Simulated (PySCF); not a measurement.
This PySCF input asks for the NMR shieldings of SMILES CC(=O)N[Si@@H]1NC[Si@H](O)N1, C3H11N3O2Si2; the geometry comes from GFN2-xTB.

```python
import basis_set_exchange as bse
import numpy as np
from pyscf import gto, dft
from pyscf.prop import nmr

atoms = """
C     3.825341    0.128652    0.116614
C     2.415572   -0.383102    0.272382
O     2.123410   -1.565571    0.304659
N     1.432524    0.517568    0.382533
Si   -0.109862   -0.278159    0.631691
N    -0.685618   -1.064149   -0.762927
C    -2.107925   -0.976347   -1.036652
Si   -2.804183    0.466372   -0.004636
O    -3.563368    1.641616   -0.833036
N    -1.309574    0.975199    0.674118
H     4.517390   -0.708228    0.092188
H     4.075372    0.784656    0.948142
H     3.910795    0.694480   -0.809125
H     1.630363    1.502293    0.344894
H    -0.050923   -0.984088    1.912765
H    -0.235956   -1.890435   -1.123735
H    -2.612770   -1.911078   -0.772059
H    -2.258797   -0.836782   -2.112014
H    -3.834077    0.060385    0.941941
H    -3.097826    2.135200   -1.504967
H    -1.268808    1.708463    1.357483
"""
names = dict.fromkeys(["C", "O", "N", "Si", "H"], "pcSseg-1")
basis = {el: gto.basis.parse(bse.get_basis(n, elements=[el], fmt="nwchem")) for el, n in names.items()}
mol = gto.M(atom=atoms, basis=basis, charge=0, verbose=0)
mf = dft.RKS(mol, xc="PBE0")
mf.grids.level = 2
mf.grids.alignment = dft.numint.BLKSIZE   # the property module wants whole blocks of grid points
mf.conv_tol = 1e-9
mf.kernel()

calc = nmr.RKS(mf)   # GIAO
C = mf.mo_coeff
Co = C[:, mf.mo_occ > 0]
resp = mf.gen_response(singlet=True, hermi=2)
def vind(x):   # induced exchange potential for any number of trial vectors
    d = np.einsum("pi,xij,qj->xpq", C, 2 * x.reshape(-1, C.shape[1], Co.shape[1]), Co, optimize=True)
    return np.einsum("xpq,pi,qj->xij", resp(d - d.transpose(0, 2, 1)), C, Co, optimize=True).ravel()
mo1, _ = nmr.rhf.solve_mo1(calc, with_cphf=vind)
sigma = calc.kernel(mo1)
for i, s in enumerate(sigma):   # ppm
    w = np.linalg.eigvalsh((s + s.T) / 2)
    print("%2d %-2s iso %8.1f  s11 %8.1f  s22 %8.1f  s33 %8.1f" % (i, mol.atom_pure_symbol(i), w.mean(), *w))
```

**Question.** Give the expected output.

**Answer.** 
```
 0 C  iso    163.1  s11    139.0  s22    155.3  s33    195.1
 1 C  iso      7.0  s11    -69.3  s22     -8.7  s33     98.9
 2 O  iso    -93.3  s11   -349.1  s22   -198.3  s33    267.7
 3 N  iso    121.4  s11     19.9  s22    140.8  s33    203.7
 4 Si iso    391.6  s11    366.9  s22    382.9  s33    425.0
 5 N  iso    240.3  s11    210.8  s22    224.7  s33    285.4
 6 C  iso    155.6  s11    137.7  s22    148.8  s33    180.3
 7 Si iso    367.7  s11    343.9  s22    367.0  s33    392.1
 8 O  iso    284.8  s11    256.1  s22    288.6  s33    309.7
 9 N  iso    221.6  s11    184.6  s22    233.8  s33    246.5
10 H  iso     29.9  s11     25.9  s22     28.1  s33     35.7
11 H  iso     29.7  s11     25.9  s22     29.0  s33     34.2
12 H  iso     29.6  s11     26.0  s22     28.8  s33     34.0
13 H  iso     26.8  s11     22.2  s22     28.6  s33     29.5
14 H  iso     26.3  s11     22.5  s22     24.6  s33     31.7
15 H  iso     30.6  s11     20.0  s22     30.3  s33     41.6
16 H  iso     29.1  s11     23.5  s22     27.5  s33     36.2
17 H  iso     29.1  s11     24.2  s22     27.2  s33     36.0
18 H  iso     26.8  s11     22.7  s22     24.7  s33     32.9
19 H  iso     30.0  s11     22.2  s22     25.4  s33     42.5
20 H  iso     31.1  s11     24.0  s22     27.9  s33     41.4
```

These numbers come from an equivalent density-fitted implementation of the same equations, which agrees with the script to about 0.01 ppm for H and up to a few tenths of a ppm for heavy atoms, so last digits may differ.

**Question.** Turn these shieldings into chemical shifts. δ = σ(ref) − σ, references computed at the same level: TMS for ¹³C (σref 186.93) and ²⁹Si (σref 349.16) and ¹H (σref 31.72); H2O for ¹⁷O (σref 336.08); ¹⁵N (σref 267.73) vs NH3.

**Answer.** Averaging equivalent atoms: C 1: 180.0; C 6: 31.3; C 0: 23.8; O 2: 429.3; O 8: 51.3; N 3: 146.3; N 9: 46.1; N 5: 27.4; Si 7: -18.5; Si 4: -42.4; H 14: 5.43; H 13: 4.96; H 18: 4.95; H 16: 2.63; H 17: 2.59; H 10/11/12: 1.98; H 19: 1.68; H 15: 1.09; H 20: 0.62 ppm. Unscaled 17O shifts of doubly bonded oxygen tend to come out too high, by tens of ppm or more. Experimental scales use liquid or dissolved standards, which lie at an offset from isolated NH3 (liquid NH3: subtract about 20 ppm) and H2O (liquid H2O: subtract about 36 ppm).

Size and cost of the density-fitted run: 239 basis functions, 99 s wall time on 1 thread of an Arm Neoverse N1, shared host; peak memory 1.1 GiB.
